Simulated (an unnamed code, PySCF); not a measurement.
Gas-phase reaction R1 + R2 → P1, each structure at its B3LYP-D3(BJ)/def2-TZVP stationary point, reached from a drawn start (curvature not checked).
R1: BrH3Si (SMILES [SiH3]Br), charge 0, multiplicity 1.
P1, BrH6NSi (SMILES Br.N[SiH3]) (charge 0, multiplicity 1):
```xyz
9

Si     1.0112     0.5032     0.3212
Br    -3.0590    -0.1171     0.5529
H      2.4316     0.4143    -0.0978
H      0.5282     1.8813     0.1058
H      0.8983     0.1034     1.7376
N     -0.0527    -0.5554    -0.5908
H     -0.1600    -0.3537    -1.5774
H      0.0870    -1.5517    -0.4756
H     -1.6845    -0.3243     0.0241
```
R2, NH3 (SMILES N) (charge 0, multiplicity 1):
```xyz
4

N      0.0000     0.0000     0.2791
H      0.0000     0.9428    -0.0931
H      0.8165    -0.4714    -0.0931
H     -0.8165    -0.4714    -0.0931
```

P less R. No zero-point or thermal terms; no spin–orbit coupling. One arrangement of each flexible species, with no search for the lowest. No counterpoise correction.

Cores are frozen in the correlated methods. In cc and def2 sets filled d and f shells under p-block atoms count as core. CBS: X⁻³ extrapolation of the correlation energy, Hartree–Fock from the larger set.

The values were computed with the unnamed code (Gaussian orbitals); PySCF for the D3/D4 terms. No computed number here is a measurement.

PBE/def2-TZVPPD gives 21.6 kJ/mol for the reaction energy.

Problem. Where do these levels fall relative to PBE: PBE-D3(BJ)/def2-TZVPPD, r2SCAN/def2-TZVPPD, PBE0/def2-TZVPPD, wB97M-V/def2-TZVPPD, B2PLYP/def2-TZVPPD, MP2/CBS(def2-TZVPPD, def2-QZVPPD), CCSD(T)/CBS(def2-TZVPPD, def2-QZVPPD).

Solution. PBE-D3(BJ)/def2-TZVPPD -6.0; r2SCAN/def2-TZVPPD -1.8; PBE0/def2-TZVPPD 4.4; wB97M-V/def2-TZVPPD 4.5; B2PLYP/def2-TZVPPD 3.9; MP2/CBS(def2-TZVPPD, def2-QZVPPD) 2.1; CCSD(T)/CBS(def2-TZVPPD, def2-QZVPPD) 5.0 kJ/mol. 5 of 7 lie above PBE; the widest gap is to PBE-D3(BJ)/def2-TZVPPD.

The unnamed code is a first-principles code.
